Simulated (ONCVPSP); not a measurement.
Pseudopotential generation for plutonium (Pu): ONCV, PBE, scalar-relativistic.

ONCVPSP 4.0.1 input, shortened (lines: element, Z, core and valence counts, functional; n l f; lmax; l rc ep ncon nbas qcut; lloc lpopt rc5 dvloc0; l nproj debl; icmod fcfact rcfact), PBE, scalar-relativistic:

```
  Pu 94.00   13    5        4      upf
    1    0    2.00
    2    0    2.00
    2    1    6.00
    3    0    2.00
    3    1    6.00
    3    2   10.00
    4    0    2.00
    4    1    6.00
    4    2   10.00
    4    3   14.00
    5    0    2.00
    5    1    6.00
    5    2   10.00
    5    3    5.00
    6    0    2.00
    6    1    6.00
    6    2    1.00
    7    0    2.00
    3
    0    2.40    0.00    4    9    6.50
    1    2.60    0.00    4    7    5.40
    2    4.00    0.00    4    9    3.60
    3    1.20    0.00    4    7   10.40
    4    5    0.75    3.00
    0    2    3.90
    1    3    2.30
    2    2    0.70
    3    2    2.00
    1    0.35    0.00
```

All-electron outer shells of the reference configuration (PBE, scalar-relativistic, ld1.x):

```tsv
shell	level (eV)	outermost node (bohr)	outermost maximum (bohr)
5d	-110.20	0.41	0.76
6s	-52.01	0.75	1.29
6p	-24.68	0.85	1.54
5f	-5.15	0.42	0.98
7s	-4.38	1.67	3.34
6d	-2.19	1.02	2.33
```

Results:

| Quantity | Value |
| --- | --- |
| Cutoffs needed | 59 Ha and 131 Ha (the cutoffs (Ha) at which the residual kinetic energy of the hardest occupied pseudo-wave falls to 1 and 0.1 mHa per electron) |
| Ghost test | ghosts flagged at negative energy: s at -780.3 eV, p at -281.5 eV, d at -224.9 eV; GHOST(+) flagged for s at 6.1 eV; a true bound ghost makes a file unfit for plane-wave use |
| Largest excitation error | -110 meV (all-electron minus pseudo) for 5f6 6s2 6p6 6d0 7s0, out of 4 test configurations |
| rms error of d²Exc/dni dnj | 4.59 mHa without and 0.93 mHa with the model core |

Generation and tests took about 11 s on one core of a shared server CPU.
